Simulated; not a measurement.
Born–Oppenheimer molecular dynamics of CH8AlClSi2 (13 atoms, charge 0, multiplicity 1). It starts from a relaxed structure.

Method: RKS PBE0-D4/STO-3G.

```json
{
  "ensemble": "NVT, Langevin thermostat",
  "time step": "2 fs",
  "steps asked": "40",
  "set temperature": "1000 K",
  "friction": "0.01 /fs",
  "seed": "867933"
}
```

First frame:

```xyz
13
Properties=species:S:1:pos:R:3
Si -2.174 0.814 0.115
Al -0.052 1.157 0.884
C 1.366 -0.009 0.323
Si 1.244 -1.650 -0.573
Cl 1.458 1.429 -0.975
H -2.796 2.021 -0.382
H -2.260 -0.153 -0.956
H -3.047 0.324 1.159
H 0.335 2.183 1.903
H 2.325 0.095 0.856
H 2.407 -1.891 -1.394
H 0.055 -1.681 -1.388
H 1.159 -2.673 0.444
```

(1) How far do the bonds stretch over the last three quarters of this one trajectory? (Pairs bonded in most of those frames.)

Answers

(1) 
```json
{"bond": "Si1–Al2", "mean (Å)": "2.275", "spread (Å)": "0.052", "shortest": "2.19", "longest": "2.37"}
{"bond": "Si1–H6", "mean (Å)": "1.452", "spread (Å)": "0.077", "shortest": "1.34", "longest": "1.59"}
{"bond": "Si1–H7", "mean (Å)": "1.449", "spread (Å)": "0.022", "shortest": "1.41", "longest": "1.49"}
{"bond": "Si1–H8", "mean (Å)": "1.477", "spread (Å)": "0.095", "shortest": "1.39", "longest": "1.61"}
{"bond": "Al2–C3", "mean (Å)": "1.943", "spread (Å)": "0.044", "shortest": "1.87", "longest": "2.00"}
{"bond": "Al2–H9", "mean (Å)": "1.507", "spread (Å)": "0.033", "shortest": "1.44", "longest": "1.56"}
{"bond": "C3–Si4", "mean (Å)": "1.874", "spread (Å)": "0.028", "shortest": "1.82", "longest": "1.92"}
{"bond": "C3–Cl5", "mean (Å)": "1.888", "spread (Å)": "0.045", "shortest": "1.82", "longest": "1.96"}
{"bond": "C3–H10", "mean (Å)": "1.104", "spread (Å)": "0.035", "shortest": "1.03", "longest": "1.17"}
{"bond": "Si4–H11", "mean (Å)": "1.447", "spread (Å)": "0.077", "shortest": "1.33", "longest": "1.53"}
{"bond": "Si4–H12", "mean (Å)": "1.442", "spread (Å)": "0.030", "shortest": "1.36", "longest": "1.49"}
{"bond": "Si4–H13", "mean (Å)": "1.452", "spread (Å)": "0.060", "shortest": "1.37", "longest": "1.55"}
```

Mean temperature of the second half: 698 K. The mean temperature of the second half is 30 % below the set value. A step of 2 fs is long for free X–H stretches (periods near 10 fs) and can bias their spread and the temperature. A run of 0.08 ps of so small a system gives no equilibrium averages. The orbitals stay closed-shell, which can raise the energy where a bond breaks towards radicals; this wasn't checked here. Limits of this set-up: minimal basis.

Time of the run: 4 min on 1 thread of Arm Neoverse N1, on a shared host, peak memory 0.14 GiB.
